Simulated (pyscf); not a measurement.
**H₃C–NH–Zr(NH₂)(NH₂)–NH₂, singlet**

Gas-phase minimum from PySCF at ωB97X-D3(BJ)/def2-SVP, one conformer. 

```xyz
16

C      1.5022     1.1525     1.6849
N      0.3567     0.2617     1.6144
Zr    -0.6623     0.1675    -0.1509
N     -2.3021    -1.0460     0.0303
N      0.6101    -0.6594    -1.5347
N     -1.2661     2.0401    -0.7480
H      2.4509     0.6269     1.9059
H      1.6504     1.6542     0.7084
H      1.3828     1.9605     2.4319
H      0.1856    -0.2207     2.4922
H     -3.1641    -0.7677     0.4980
H     -2.4422    -1.9731    -0.3649
H      0.6764    -0.4300    -2.5243
H      1.3729    -1.2956    -1.3092
H     -0.8750     2.9457    -0.4958
H     -2.0729     2.2094    -1.3470
```

Bonded distances (Å): C1–N2 1.453, C1–H7 1.107, C1–H8 1.108, C1–H9 1.107, N2–Zr3 2.041, N2–H10 1.016, Zr3–N4 2.048, Zr3–N5 2.054, Zr3–N6 2.056, N4–H11 1.019, N4–H12 1.017, N5–H13 1.018, N5–H14 1.019 (the first ones only). Angles (°): N2–C1–H7 113.2, N2–C1–H8 109.9, N2–C1–H9 113.3, H7–C1–H8 106.0, H7–C1–H9 107.7, H8–C1–H9 106.2, C1–N2–Zr3 117.6, C1–N2–H10 112.5, Zr3–N2–H10 129.9 (the first ones only).

Properties at ωB97X-D3(BJ)/def2-SVP:

```json
{
 "harmonic_wavenumbers_unscaled": "54, 76, 104, 135, 144, 149, 174, 189, 210, 268, 324, 424, 446, 461, 476, 480, 488, 520, 611, 637, 639, 647, 1041, 1131, 1136, 1352, 1465, 1469, 1509, 1514, 1517, 1519, 3002, 3077, 3082, 3573, 3574, 3577, 3628, 3658, 3663, 3665 cm⁻¹",
 "zero_point_energy": "79.8 kcal/mol",
 "rotational_symmetry_number": "1",
 "Entropy of this conformer at 298 K and 1 atm, rigid rotor and harmonic oscillator, modes under 100 cm⁻¹ raised to 100": "438.7 J/(mol K)",
 "dipole_moment": "0.30 D"
}
```

Single-point totals, which compare only within one level:

```
level                   total energy (hartree)
----------------------  ----------------------
ωB97X-D3(BJ)/def2-TZVP              -310.57831
PBE/def2-TZVP                       -310.13296
r²SCAN/def2-TZVP                    -310.32047
B3LYP-D3(BJ)/def2-TZVP              -310.49582
PBE0-D3(BJ)/def2-TZVP               -310.13280
M06-2X/def2-TZVP                    -310.22919
ωB97M-D3(BJ)/def2-TZVP              -310.46943
```

Soft torsions are taken as harmonic, which can shift the entropy by several J/(mol K). Elements past Kr carry the def2 core potentials, without spin-orbit coupling.
